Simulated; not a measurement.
All-electron atom: Os40+ in [Kr]. All-electron calculation, scalar-relativistic Kohn-Sham, r2SCAN, spin-polarised, spherical densities, finite nucleus; meta-GGA in the generalised Kohn-Sham scheme; Fermi nuclear charge, rms radius 5.4126 fm. Program: a radial shooting solver on a logarithmic mesh with Libxc functionals.

Normalised radial functions P(r) = r R(r), r in bohr:

r	3d	4s	4p
0.001071	0.0001	0.1989	0.0066
0.001362	0.0001	0.2367	0.0099
0.001731	0.0002	0.2797	0.0147
0.0022	0.0004	0.3272	0.0219
0.002797	0.0007	0.3781	0.0325
0.003556	0.0013	0.4296	0.0482
0.004521	0.0025	0.4773	0.0710
0.005747	0.0047	0.5142	0.1040
0.007306	0.0090	0.5302	0.1508
0.009287	0.0170	0.5121	0.2155
0.01181	0.0317	0.4441	0.3020
0.01501	0.0585	0.3108	0.4118
0.01908	0.1061	0.1035	0.5413
0.02426	0.1879	-0.1706	0.6761
0.03059	0.3175	-0.4647	0.7826
0.03889	0.5262	-0.7244	0.8188
0.04943	0.8316	-0.8261	0.7139
0.06284	1.2385	-0.6513	0.4087
0.07989	1.7140	-0.1528	-0.0997
0.1016	2.1675	0.5471	-0.6968
0.1291	2.4548	1.1093	-1.1218
0.1641	2.4253	1.1013	-1.0508
0.2086	2.0248	0.3193	-0.3256
0.2652	1.3733	-0.9070	0.8038
0.3372	0.7202	-1.8175	1.7088
0.4286	0.2755	-1.8378	1.8337
0.5449	0.0702	-1.1555	1.2435
0.6927	0.0107	-0.4473	0.5295
0.8806	0.0008	-0.0986	0.1319
1.119	0.0000	-0.0110	0.0172

3d: eigenvalue -3748.5 eV, 0 radial nodes, <r> = 0.173 bohr, 90 % of the charge inside 0.267 bohr. 4s: eigenvalue -2190.5 eV, 3 radial nodes at r = 0.0210, 0.0844, 0.223 bohr, <r> = 0.389 bohr, 90 % of the charge inside 0.549 bohr. 4p: eigenvalue -2006.3 eV, 2 radial nodes at r = 0.0766, 0.224 bohr, <r> = 0.400 bohr, 90 % of the charge inside 0.570 bohr.

Run time: the run behind this needed 0.13 s of wall time on one thread (processor not recorded).
